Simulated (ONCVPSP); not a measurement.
**Logarithmic derivatives: cerium (Ce), ONCV**

Ce (Z = 58), optimised norm-conserving Vanderbilt (ONCV), made with ONCVPSP 4.0.1 (LDA (Perdew-Zunger), scalar-relativistic). Core [Kr] 4d10, reference 4f0.5 5s2 5p6 5d1.5 6s2. Waves: 5s+6s: rc 2.25 bohr, ncon 4, nbas 8, qcut 5.7 1/bohr, 2 projectors; 5p: rc 2.50 bohr, ncon 5, nbas 9, qcut 5.3 1/bohr, 2 projectors, debl 3.9 Ha; 5d: rc 3.50 bohr, ncon 4, nbas 9, qcut 5.3 1/bohr, 3 projectors, debl 1.1 Ha; 4f: rc 1.55 bohr, ncon 4, nbas 8, qcut 12 1/bohr, local. Local part: the f channel. Core correction: none.

The phase is arctan(r·R′/R) of the radial function R(r), unwrapped; energies in Ha, scanned from -3 to 5 Ha. A pole is an energy at which the radial function vanishes at the test radius. The pseudo phase is shifted by a multiple of π to meet the all-electron one at the reference energy, and phase errors are pseudo minus all-electron; the curves can meet again beyond the range given. Levels narrower than the energy grid can be missing from the lists of poles.

```csv
channel,radius (bohr),reference energy (Ha),"poles, all-electron","poles, pseudo",unbroken range about the reference energy with phases within 0.05 rad,phase error 1 Ha above the reference energy (rad)
s,2.28,-0.15,"-1.23, 4.05","-1.23, 3.87",below 4.9,-0.004
p,2.54,-0.90,"-0.60, 3.50","-0.61, -0.49, 3.50",below -0.5,-3.139
d,3.55,-0.14,"0.05, 1.87, 4.78","0.05, 1.87, 4.62",below 4.8,+0.000
f,1.57,-0.31,0.18,0.25,-0.6 to 0.5,+0.065
```

Note: ghosts flagged at negative energy: s at -315.2 eV, p at -13.7 eV; GHOST(+) flagged for d at 130.2 eV. A true bound ghost makes a file unfit for plane-wave use.

Phases in the p channel:

```json
{"E (Ha)": "-2.98", "all-electron": "1.341", "pseudo": "1.341"}
{"E (Ha)": "-2.54", "all-electron": "1.303", "pseudo": "1.303"}
{"E (Ha)": "-2.10", "all-electron": "1.237", "pseudo": "1.237"}
{"E (Ha)": "-1.66", "all-electron": "1.076", "pseudo": "1.075"}
{"E (Ha)": "-1.22", "all-electron": "0.052", "pseudo": "0.047"}
{"E (Ha)": "-0.78", "all-electron": "-1.445", "pseudo": "-1.445"}
{"E (Ha)": "-0.34", "all-electron": "-1.684", "pseudo": "-4.822"}
{"E (Ha)": "0.10", "all-electron": "-1.844", "pseudo": "-4.984"}
{"E (Ha)": "0.54", "all-electron": "-2.124", "pseudo": "-5.263"}
{"E (Ha)": "0.98", "all-electron": "-3.105", "pseudo": "-6.246"}
{"E (Ha)": "1.42", "all-electron": "-4.172", "pseudo": "-7.315"}
{"E (Ha)": "1.86", "all-electron": "-4.458", "pseudo": "-7.600"}
{"E (Ha)": "2.30", "all-electron": "-4.573", "pseudo": "-7.715"}
{"E (Ha)": "2.74", "all-electron": "-4.639", "pseudo": "-7.780"}
{"E (Ha)": "3.18", "all-electron": "-4.685", "pseudo": "-7.826"}
{"E (Ha)": "3.62", "all-electron": "-4.723", "pseudo": "-7.864"}
{"E (Ha)": "4.06", "all-electron": "-4.760", "pseudo": "-7.902"}
{"E (Ha)": "4.50", "all-electron": "-4.802", "pseudo": "-7.945"}
{"E (Ha)": "4.94", "all-electron": "-4.860", "pseudo": "-8.009"}
```

The ONCVPSP run behind this took 3.9 s of wall time on one thread (processor not recorded).
